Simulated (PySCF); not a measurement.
## Substituent effects on chemical shifts

Parent skeleton `[O:1]=[C:2]([CH2:3][SiH3:4])[CH2:5][CH2:6][SiH3:7]`; one hydrogen on atom 4 is replaced by X. Hydrogens on one atom are averaged.

[PySCF 2.14: GFN2-xTB structure; shielding tensors at PBE0/pcSseg-1 (GIAO); no solvent; one conformer; non-relativistic Hamiltonian; rapidly exchanging positions averaged]

Scale: H2O for 17O; 13C, 29Si, 1H against TMS (reference shieldings calculated alike).

Parent (X = H): O1 611.7, C2 221.1, C3 32.5, Si4 -66.1, C5 41.2, C6 7.3, Si7 -77.9, H(C3) 2.33, H(Si4) 4.01 ppm. Effects are Δδ = δ(X) − δ(H), positive for deshielding.

(1) Order these by the shift of Si4, most shielded first.
A. X = SH
B. X = Cl
C. X = ethynyl
D. X = PH2
E. X = NH2
F. X = F

(2) Order these by the shift of Si7, most shielded first.
A. X = OH
B. X = NH2
C. X = PH2
D. X = SH
E. X = F

Results:

(1) C (+6.8 ppm), D (+22.8 ppm), A (+31.2 ppm), E (+39.8 ppm), B (+54.5 ppm), F (+76.6 ppm).

(2) C (+0.7 ppm), E (+2.3 ppm), D (+4.1 ppm), B (+5.8 ppm), A (+7.4 ppm).

Unscaled 17O shifts of doubly bonded oxygen tend to come out too high, by tens of ppm or more. Experimental scales use liquid or dissolved standards, which lie at an offset from isolated H2O (liquid H2O: subtract about 36 ppm).

Cost: 10 timed runs behind this (PBE0/pcSseg-1 NMR shielding; inputs of 19 to 22 atoms) took 36 to 91 s of wall time each (median 57 s), on one thread of various Arm Neoverse and Intel Xeon processors. The hosts were shared with other jobs, which can slow a run.
